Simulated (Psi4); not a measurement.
Intended: H2Al2F4O2, singlet, geometry from GFN2-xTB (such geometries of metal compounds can be far from the true shape), CCSD/STO-3G in Psi4.

The Psi4 input:
```
memory 2 GB

molecule mol {
0 1
Al    1.32132977    0.15155111   -0.00433583
Al   -1.32132977   -0.15155111    0.00433583
0    -0.13922534    1.21389574    0.00107476
H    -0.24817498    2.16381979    0.00191581
F     2.10252765    0.23987799    1.43125688
F     2.09292364    0.24132309   -1.44502389
O     0.13922534   -1.21389574   -0.00107476
H     0.24817498   -2.16381979   -0.00191581
F    -2.09292364   -0.24132309    1.44502389
F    -2.10252765   -0.23987799   -1.43125688
}

set {
  basis sto-3g
  reference rhf
}

energy('ccsd')
print_variables()
```

What the program printed (banner, timings and long lists left out):

```
   => Loading Basis Set <=

    Name: STO-3G
    Role: ORBITAL
    Keyword: BASIS

         ---------------------------------------------------------
                                   SCF
               by Justin Turney, Rob Parrish, Andy Simmonett
                          and Daniel G. A. Smith
                              RHF Reference
         ---------------------------------------------------------

  ==> Geometry <==

    Molecular point group: c1
    Full point group: C1

    Geometry (in Angstrom), charge = 0, multiplicity = 1:

       Center              X                  Y                   Z               Mass
    ------------   -----------------  -----------------  -----------------  -----------------
         AL           1.306279835910     0.282770404416    -0.004219650954    26.981538530000
         AL          -1.336379704090    -0.020331815584     0.004452009046    26.981538530000
         H           -0.263224914090     2.295039084416     0.002031989046     1.007825032230
         F            2.087477715910     0.371097284416     1.431373059046    18.998403162730
         F            2.077873705910     0.372542384416    -1.444907710954    18.998403162730
         O            0.124175405910    -1.082676445584    -0.000958580954    15.994914619570
         H            0.233125045910    -2.032600495584    -0.001799630954     1.007825032230
         F           -2.107973574090    -0.110103795584     1.445140069046    18.998403162730
         F           -2.117577584090    -0.108658695584    -1.431140700954    18.998403162730

  Running in c1 symmetry.

  Rotational constants: A =      0.08965  B =      0.03624  C =      0.02850 [cm^-1]
  Rotational constants: A =   2687.68539  B =   1086.54700  C =    854.48947 [MHz]
  Nuclear repulsion =  460.895452318206935

  Charge       = 0
  Multiplicity = 1
  Electrons    = 72
  Nalpha       = 36
  Nbeta        = 36

  ==> Algorithm <==

  SCF Algorithm Type is PK.
  DIIS enabled.
  MOM disabled.
  Fractional occupation disabled.
  Guess Type is SAD.
  Energy threshold   = 1.00e-08
  Density threshold  = 1.00e-08
  Integral threshold = 1.00e-12

  ==> Primary Basis <==

  Basis Set: STO-3G
    Blend: STO-3G
    Number of shells: 27
    Number of basis functions: 45
    Number of Cartesian functions: 45
    Spherical Harmonics?: true
    Max angular momentum: 1

  ==> Integral Setup <==

  Using in-core PK algorithm.
   Calculation information:
      Number of atoms:                   9
[...]
  @RHF Final Energy:  -945.28571594443542
    Total Energy =                       -945.2857159444354238
[...]
    11        -0.219361617926746    3.658e-06    0.012110    0.067540    0.067540    0.283968
    12        -0.219361758702041    1.412e-06    0.012110    0.067541    0.067541    0.283968
    13        -0.219361726610556    5.462e-07    0.012110    0.067541    0.067541    0.283968
    14        -0.219361725957969    2.032e-07    0.012110    0.067541    0.067541    0.283968
    15        -0.219361720426203    8.928e-08    0.012110    0.067541    0.067541    0.283968

    Iterations converged.

    Largest TIA Amplitudes:
             35   0         0.0462824800
             27   1         0.0362470126
             25   0         0.0344919296
             25   2        -0.0281720909
             24   1         0.0244678960
             28   0         0.0243465256
             21   3         0.0240097337
             23   0         0.0209717622
             23   4         0.0205046818
             27   3        -0.0186746599

    Largest TIjAb Amplitudes:
     35  35   0   0        -0.2527380194
     20  20   7   7        -0.0581481818
     35  35   0   2         0.0477224131
     35  35   2   0         0.0477224131
     25  35   0   0        -0.0319033403
     35  25   0   0        -0.0319033403
     23  35   0   0        -0.0244931285
     35  23   0   0        -0.0244931285
     21  21   3   3        -0.0239719094
     20  20   4   7        -0.0230457839

    SCF energy       (wfn)                    = -945.285715944435424
    Reference energy (file100)                = -945.285715944437698

    Opposite-spin MP2 correlation energy      =   -0.148246488076163
    Same-spin MP2 correlation energy          =   -0.033562131535418
    Singles MP2 correlation energy            =   -0.000000000000000
    MP2 correlation energy                    =   -0.181808619611581
      * MP2 total energy                      = -945.467524564049313

    Opposite-spin CCSD correlation energy     =   -0.185800167892641
    Same-spin CCSD correlation energy         =   -0.033561552533562
    Singles CCSD correlation energy           =    0.000000000000000
    CCSD correlation energy                   =   -0.219361720426203
      * CCSD total energy                     = -945.505077664863848

  Variable Map:
  ----------------------------------------------------------------------------
[...]
  Array Variable Map:
  ----------------------------------------------------------------------------
[...]
[...]
```

### Question
Diagnose this run.

### Answer
The element symbol of atom 3 was typed as 0. The run ends without an error, but with the wrong result: -945.50508 Eh against -1019.64960 Eh for the correct input (74.14 Eh). Signs: nuclear repulsion 460.90 Eh in place of 595.19 Eh. Mend: type O.
```diff
 0 1
-Al    1.32132977    0.15155111   -0.00433583
-Al   -1.32132977   -0.15155111    0.00433583
-0    -0.13922534    1.21389574    0.00107476
-H    -0.24817498    2.16381979    0.00191581
-F     2.10252765    0.23987799    1.43125688
-F     2.09292364    0.24132309   -1.44502389
-O     0.13922534   -1.21389574   -0.00107476
-H     0.24817498   -2.16381979   -0.00191581
-F    -2.09292364   -0.24132309    1.44502389
-F    -2.10252765   -0.23987799   -1.43125688
+Al    1.321330    0.151551   -0.004336
+Al   -1.321330   -0.151551    0.004336
+O    -0.139225    1.213896    0.001075
+H    -0.248175    2.163820    0.001916
+F     2.102528    0.239878    1.431257
+F     2.092924    0.241323   -1.445024
+O     0.139225   -1.213896   -0.001075
+H     0.248175   -2.163820   -0.001916
+F    -2.092924   -0.241323    1.445024
+F    -2.102528   -0.239878   -1.431257
 }
```
